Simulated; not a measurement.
```yaml
crystal:
  periodic: [false, false, false]
  atoms:
    - {symbol: Cu, position_ang: [-0.828391, -3.067373, -0.602321]}
    - {symbol: C, position_ang: [-0.341429, -1.280794, -0.249314]}
    - {symbol: C, position_ang: [-0.633052, -0.685563, 0.979434]}
    - {symbol: C, position_ang: [-0.274465, 0.631113, 1.240200]}
    - {symbol: C, position_ang: [0.383611, 1.379314, 0.276268]}
    - {symbol: C, position_ang: [0.680755, 0.803358, -0.949299]}
    - {symbol: C, position_ang: [0.321622, -0.513414, -1.208824]}
    - {symbol: H, position_ang: [-1.146958, -1.245525, 1.753277]}
    - {symbol: H, position_ang: [-0.511663, 1.072605, 2.202616]}
    - {symbol: H, position_ang: [0.663724, 2.406974, 0.479318]}
    - {symbol: H, position_ang: [1.195492, 1.380453, -1.710501]}
    - {symbol: H, position_ang: [0.567656, -0.936348, -2.176854]}
basis:
  gaussian: {orbitals: def2-TZVPP, fitting: {mean_field: cc-pVTZ-jkfit}}
total_charge: -1
magnetization: {spin_polarized: true, initial_magnetization: 1}
hamiltonian: {xc: {name: r2SCAN50}}
output: {forces: true}
```

```sh
$ dft run in.yaml --threads 2 --pin off --events-out ev --progress --plain --max-ram 32768MiB --backend cuda --devices 0, --max-vram 18GiB
```

Output, abridged:

```
Functional definition: r2SCAN50
Error: <dir> the basis set cc-pVTZ-JKFIT has no functions for Cu
```

Hardware: 2 threads of an AMD EPYC 7R13 on a shared host and a share of an NVIDIA H100 80 GB. Wall time 2.9 s, peak host memory 0.72 GiB.
